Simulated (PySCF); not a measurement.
Ranking problems on computed properties.

All species are isolated and taken at one optimised geometry, non-relativistic unless stated. Electronic properties by PySCF.

The conformers computed, where there is a choice (atom-mapped SMILES and torsion angles):
- `[CH3:1][CH2:2][O:3][C:4]1=[CH:5][O:6][BH2-:7][O+:8]=[CH:9]1`: C1–C2–O3–C4 178°, C2–O3–C4–C5 164°
- `[CH3:1][C@@:2]1([O:3][CH:4]([F:5])[F:6])[CH2:7][O:8]1`: C1–C2–O3–C4 -82°, C2–O3–C4–F5 -161°
- `[NH2:1][C:2](=[O:3])[GeH2:4][C:5]([F:6])([F:7])[F:8]`: N1–C2–Ge4–C5 -16°, C2–Ge4–C5–F6 47°, H–N1–C2–O3 2°, H–N1–C2–O3 176°
- `[OH:1][B:2]([OH:3])[Br:4]`: H–O1–B2–O3 0°, H–O3–B2–O1 180°
- `[CH3:1][O:2][CH2:3][CH:4]([SiH3:5])[SiH3:6]`: C1–O2–C3–C4 176°, O2–C3–C4–Si5 -46°
- `[F:1][SiH2:2][S:3][SiH3:4]`: F1–Si2–S3–Si4 62°

The conformers of `CC(=O)[C@@H]1CCOBO1` and `Cl[SiH]1OCCCO1` aren't listed.

(1) Rank by lowest singlet excitation, lowest first (TDDFT CAM-B3LYP/def2-SVPD at PBE0-D3(BJ)/def2-SVP geometries).
A. `CC(=O)[C@@H]1CCOBO1` (C5H9BO3)
B. `OB(O)Br` (BBrH2O2)
C. `P(F)F` (F2HP)
D. `C[C@@]1(OC(F)F)CO1` (C4H6F2O2)
E. `N[C](=O)[GeH2][C](F)(F)F` (C2H4F3GeNO)
F. `CCOC1=CO[BH2-][O+]=C1` (C5H9BO3)
G. `C1(C)=C[O][GaH2-][O+]=C1` (C4H7GaO2)
H. `Cl[SiH]1OCCCO1` (C3H7ClO2Si)

(2) Rank by static isotropic polarisability, highest first (CAM-B3LYP/def2-SVPD at PBE0-D3(BJ)/def2-SVP geometries).
A. `C=CC#CC`
B. `N[C](=O)[GeH2][C](F)(F)F`
C. `CC(=O)[C@@H]1CCOBO1`
D. `CCOC1=CO[BH2-][O+]=C1`
E. `OB(O)Br`

(3) Rank by electronic spatial extent ⟨r²⟩ about the centre of nuclear charge, lowest first (CAM-B3LYP/def2-SVPD at PBE0-D3(BJ)/def2-SVP geometries).
A. `CC1=C[O][GaH2-][O+]=C1` (C4H7GaO2)
B. `OB(O)Br` (BBrH2O2)
C. `FPF` (F2HP)
D. `C(=C)C#CC` (C5H6)

(4) By how much do the two ends of that ranking differ?

(5) Rank by HOMO–LUMO gap, lowest first (CAM-B3LYP/def2-SVPD at PBE0-D3(BJ)/def2-SVP geometries).
A. `C1[C@@](C)(OC(F)F)O1`
B. `CC1=C[O][GaH2-][O+]=C1`
C. `BrB(O)O`
D. `COCC([SiH3])[SiH3]`
E. `N[C](=O)[GeH2][C](F)(F)F`
F. `F[SiH2]S[SiH3]`

(6) Rank by lowest triplet excitation (Tamm–Dancoff), highest first (TDA CAM-B3LYP/def2-SVPD at PBE0-D3(BJ)/def2-SVP geometries).
A. `F[SiH2]S[SiH3]`
B. `CCOC1=CO[BH2-][O+]=C1`
C. `CC(=O)[C@@H]1CCOBO1`
D. `CC1=C[O][GaH2-][O+]=C1`
E. `N[C](=O)[GeH2][C](F)(F)F`
F. `C(=C)C#CC`
G. `Cl[SiH]1OCCCO1`
H. `OB(O)Br`

(7) Rank by dipole moment, highest first (CAM-B3LYP/def2-SVPD at PBE0-D3(BJ)/def2-SVP geometries).
A. `C=CC#CC`
B. `[O+]1=CC(=CO[BH2-]1)OCC`
C. `O1C[C@@]1(C)OC(F)F`
D. `OB(Br)O`

## Answers

(1) F (3.53 eV), G (4.24 eV), A (4.39 eV), E (5.04 eV), C (5.95 eV), B (7.32 eV), H (8.02 eV), D (8.34 eV).

(2) D (87.6 au), C (77.7 au), B (69.7 au), A (65.4 au), E (43.7 au).

(3) C (191 bohr²), B (486 bohr²), D (610 bohr²), A (1163 bohr²).

(4) By 972 bohr², between `CC1=C[O][GaH2-][O+]=C1` and `FPF` (difluorophosphane).

(5) B (7.13 eV), E (9.47 eV), F (9.71 eV), C (10.10 eV), D (10.25 eV), A (11.50 eV).

(6) G (7.79 eV), H (7.10 eV), A (5.95 eV), E (4.47 eV), C (3.84 eV), F (3.38 eV), D (2.59 eV), B (2.10 eV).

(7) B (5.43 D), C (2.83 D), D (2.00 D), A (0.64 D).

Cost: 11 timed runs behind this (TDDFT CAM-B3LYP/def2-SVPD; inputs of 4 to 18 atoms) needed 3.3 s to 8.6 min of wall time each (median 3.7 min), on one thread of Arm Neoverse N1 or Intel Xeon at 2.5 GHz (where recorded). Some hosts were shared with other jobs, which can slow a run.
